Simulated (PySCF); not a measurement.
Ga(H)2(Me)(PH3) (CH₈GaP), SMILES P.[CH3][GaH2] (of its parts, which are bonded in the computed structure), neutral, multiplicity 1. Atoms are numbered in the order given.

```xyz
11

Ga    -0.4789    -0.6328     0.0000
H     -1.2921    -0.5680     1.3494
H     -1.2921    -0.5680    -1.3494
C      1.3098    -1.4915     0.0000
H      1.1755    -2.5867     0.0000
H      1.9000    -1.2377    -0.8950
H      1.9000    -1.2377     0.8950
P      0.2233     1.8190     0.0000
H      1.0105     2.3242     1.0691
H      1.0105     2.3242    -1.0691
H     -0.7729     2.8306     0.0000
```

Coordinates come from a r2SCAN-D4/def2-SVP optimisation. The structure was generated by enumeration; whether it is a known compound was not checked.

These are TDDFT-PBE0/def2-SVPD (PySCF 2.14.0) values and carry that method's errors.

Vertical excitations. Isolated molecule, no solvent. State labels are in the subgroup Cs.

```
state  symmetry  energy (eV)  λ (nm)      f                            main pairs
-----  --------  -----------  ------  -----  ------------------------------------
S1           A'         6.24     199  0.032                        HOMO→LUMO 87 %
S2           A"         6.32     196  0.001                      HOMO−1→LUMO 91 %
S3           A'         6.34     195  0.019                      HOMO→LUMO+1 92 %
S4           A"         6.40     194  0.001                      HOMO→LUMO+2 99 %
S5           A"         6.50     191  0.004                    HOMO−1→LUMO+1 90 %
S6           A'         6.62     187  0.048                    HOMO−1→LUMO+2 91 %
S7           A'         6.83     182  0.008                      HOMO→LUMO+3 89 %
S8           A"         6.91     179  0.055                    HOMO−1→LUMO+3 95 %
S9           A'         7.31     170  0.014  HOMO−2→LUMO+1 52 %, HOMO−2→LUMO 40 %
S10          A"         7.39     168  0.010                    HOMO−2→LUMO+2 92 %
T1           A'         5.94     209      0      HOMO→LUMO 70 %, HOMO→LUMO+1 15 %
T2           A"         5.98     207      0                      HOMO−1→LUMO 76 %
T3           A'         6.11     203      0                      HOMO→LUMO+1 65 %
T4           A'         6.25     198      0                    HOMO−1→LUMO+2 73 %
```
Triplets are in the Tamm–Dancoff approximation, which puts them higher than full response would, so one can lie above its singlet here.
